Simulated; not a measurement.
Reactions of CH4ClFSi (`FC([SiH3])Cl`).

Program: an electronic-structure code. Geometries: PBE0-D4/def2-TZVP. ΔE: electronic, gas phase. CCSD(T)/CBS adds triple-zeta CCSD(T) − MP2 to the extrapolated MP2 energy (def2 sets, frozen cores). This one scheme is used for every species, atoms too. DFT in def2-TZVPP. No spin–orbit coupling; open shells (•) take unrestricted orbitals. Spin–orbit coupling would lower the free atoms: a little for C, Cl, F, Si. def2 core potentials past Kr. For Ge, In outer-core shells are correlated without core-valence functions, so the limit isn't a true one: a few kJ/mol of doubt a bond, and 10 to 20 or more in all where bonds break to atoms. Scalar relativity is left out up to krypton. Each species was taken in one conformer, which may not be the lowest.

```csv
reaction,CCSD(T)/CBS(def2) (eV)
`FC([SiH3])Cl` → C• + Cl• + F• + 4 H• + Si•,26.37
`FC([SiH3])Cl` + `O=CO` → `O=COC(F)[SiH3]` + HCl,0.06
`FC([SiH3])Cl` + `[OH][GeH2][SiH3]` → `[OH][GeH2][SiH2][SiH3]` + `FCCl`,?
`FC([SiH3])Cl` + `[OH][In]([SH])[O][SiH3]` → `[SiH3][O][In]([SH])[O][SiH3]` + `FCCl`,-1.27
`FC([SiH3])Cl` + CH₃NH₂ → `CN[SiH3]` + `FCCl`,-0.68
`FC([SiH3])Cl` + `BO` → `BOC(F)Cl` + SiH₄,0.32
`FC([SiH3])Cl` + `CCB(O)S` → `CCB(S)O[SiH3]` + `FCCl`,?
```

Question: Fill in the missing values. (An estimate is asked.)

Answer: the program gave: `FC([SiH3])Cl` + `[OH][GeH2][SiH3]` → `[OH][GeH2][SiH2][SiH3]` + `FCCl`: -0.32 eV; `FC([SiH3])Cl` + `CCB(O)S` → `CCB(S)O[SiH3]` + `FCCl`: -1.12 eV.

Largest T1 diagnostic: 0.016, for `O=CO`.

Wall times of runs on species here (2 to 15 atoms): PBE0-D4/def2-TZVPP single point (16 runs), 0.2 to 9.5 s each on 2 to 4 threads, plus one NVIDIA H100 GPU for 2 of the runs; PBE0-D4/def2-TZVP vibrational analysis (13 runs), 1.5 s to 3.4 min each on 2 to 4 threads. They ran on various AMD EPYC, Arm Neoverse and Intel Xeon processors (where recorded). Some hosts and some GPUs were shared with other jobs. The program was a development build.
